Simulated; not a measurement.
## Reading a saddle point

A first-order saddle point of C2H8BN, closed shell, PBE0-D4/def2-TZVP, with one imaginary mode of 1651i cm⁻¹:

```xyz
12
angstrom
B -0.1124 -0.0456 -0.1718
N 0.9374 -1.0000 0.5015
C -1.4270 -0.5640 0.1990
H -0.1848 -0.7685 1.1090
C 0.3661 1.3548 -0.6850
H 1.0726 -1.9292 0.1314
H 1.7961 -0.5966 0.8418
H -1.6302 -1.6121 0.4198
H -2.3249 0.0430 0.1398
H 1.0132 1.8703 0.0335
H 0.9616 1.2306 -1.5977
H -0.4678 2.0174 -0.9213
```

Basis: def2-TZVPP and def2-QZVPP; cores frozen in the correlated methods. Extrapolation: Hartree–Fock as exp(−7.88 √X), correlation as X^−2.97.

(1) Which contacts change along the imaginary mode, and what lies on either side? (A judgement: the text doesn't fix the answer.)

(2) Which side is lower, and how far does the saddle lie above each? (To be estimated.)

T1 diagnostic: at most 0.012.

Answers

(1) Computed: The step is C₂H₈BN ([CH3][B]([CH3])[NH2]) → C₂H₅B ([CH2][B][CH3]) + NH₃ (still joined by a long B–N bond), with the molecules in contact on both sides. Shortening one way: N2–H4; lengthening the same way: B1–N2, C3–H4.
```json
{"pair": "N2–H4", "one side (Å)": "3.30", "saddle (Å)": "1.30", "other side (Å)": "1.02"}
{"pair": "B1–N2", "one side (Å)": "1.40", "saddle (Å)": "1.57", "other side (Å)": "1.62"}
{"pair": "C3–H4", "one side (Å)": "1.10", "saddle (Å)": "1.55", "other side (Å)": "2.52"}
```

(2) By the calculation: The side with B1–N2, C3–H4 short is lower by 49.42 kcal/mol; the saddle lies 78.07 kcal/mol above it and 28.65 kcal/mol above the other (CCSD(T) at an estimated basis limit (MP2 extrapolated from triple and quadruple zeta, plus CCSD(T) − MP2 in triple zeta); electronic energies).

Labels in which every atom is bracketed show which atoms are joined, not bond orders.

For scale, one of the runs: CCSD(T)/def2-TZVPP, 236 basis functions, launched by `dft run in.yaml --threads 4 --pin off --events-out ev --progress --plain --max-ram 9574MiB`. Time: 98 s of wall clock on 4 CPU threads of an Intel Xeon; the host was shared. Peak host memory: 4.5 GiB.
